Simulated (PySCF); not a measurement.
# Checking a proposed structure

A compound C$_{7}$H$_{10}$O gives the data below (simulated from a calculation) and was assigned the structure `CC1=COC=C(C)C1`.

¹³C{¹H} NMR (computed): δ 145.7 (CH), 139.7 (CH), 137.1 (CH), 136.7 (CH), 128.3 (CH), 125.5 (CH2), 68.4 (CH2).

¹H NMR (500 MHz, computed): δ 7.20 (m, 1H), 7.12 (m, 1H), 6.27 (m, 1H), 6.17 (m, 1H), 6.05 (m, 1H), 5.54 (m, 1H), 5.50 (m, 1H), 4.69 (d, 2H), 0.27 (br s, 1H).

Method: GIAO PBE0/pcSseg-1 shieldings, geometry: GFN2-xTB, in PySCF 2.14.0 with density-fitted response routines (isolated molecule, one conformer, equivalent nuclei averaged, no relativistic terms).

Chemical shifts δ = σref − σ; TMS for ¹H (σref 31.72) and ¹³C (σref 186.93), all at this level.

Q: Compare with the shifts computed for the proposed structure, pairing carbons in order of shift.

A: Mapped SMILES: `[CH3:1][C:2]1=[CH:3][O:4][CH:5]=[C:6]([CH3:7])[CH2:8]1`. Hydrogens are named by the atom that carries them.

| atom | computed for proposal | given list | difference |
| --- | --- | --- | --- |
| C3 | 141.9 | 145.7 | -3.8 |
| C5 | 141.9 | 139.7 | +2.2 |
| C2 | 113.1 | 137.1 | -24.0 |
| C6 | 113.1 | 136.7 | -23.6 |
| C8 | 35.2 | 128.3 | -93.1 |
| C1 | 21.5 | 125.5 | -104.0 |
| C7 | 21.5 | 68.4 | -46.9 |

The rms difference is 57.1 ppm and the largest -104.0 ppm at C1 (allylic methyl carbon). The proposal also would give 4 carbon signals, not 7. The carbon types in order of shift don't match either: CH, CH, C, C, CH2, CH3, CH3 for the proposal against CH, CH, CH, CH, CH, CH2, CH2 in the data. The proposal doesn't fit.

Q: Which isomer fits?

A: SMILES C(/C=C/C=C\C=C)O.

Carbon types of the structure: 5 × CH, 2 × CH2, leaving 1 H on heteroatoms. δC 145.7, 139.7, 137.1, 136.7, 128.3: alkene CH; an sp2 carbon of a C=C bond. δC 125.5: terminal =CH2 carbon; the olefinic region. δC 68.4: allylic sp3 CH2 bonded to O; pulled downfield by the heteroatom. δH 7.20, 7.12, 6.27, 6.17, 6.05: hydrogen on an alkene CH; olefinic region.

Other isomers checked: CO[C@@H]1C=C[C@H]2C[C@H]21 (rms 65.9 ppm); CC1=CC(=O)CCC1 (rms 68.5 ppm).

This is the structure that produced the data.

OH and NH positions are those of a molecule without intermolecular hydrogen bonds; in solution they move with solvent, concentration and temperature, and exchange usually removes their couplings. Shifts are as computed. Against solution values, carbons near 30 ppm lie about +3 ppm off and those near 130 ppm about +5 ppm. Of 1211 compounds with measured shifts, 218 miss one by over three times the rms of a fit or turn the order of signals round; such compounds aren't used in these exercises. No couplings were computed; multiplicities are counted from neighbouring protons, with m where these are inequivalent, close in shift, in a saturated or five-membered ring or joined by F or P, and br s for small geminal =CH2 splittings.

Time and hardware: 4 timed runs behind this (PBE0/pcSseg-1 NMR shielding; inputs of 18 atoms) needed 25 to 90 s of wall time each, on one thread of Arm Neoverse V1 or Arm Neoverse V2 (where recorded). Some hosts were shared, so the times are rough.
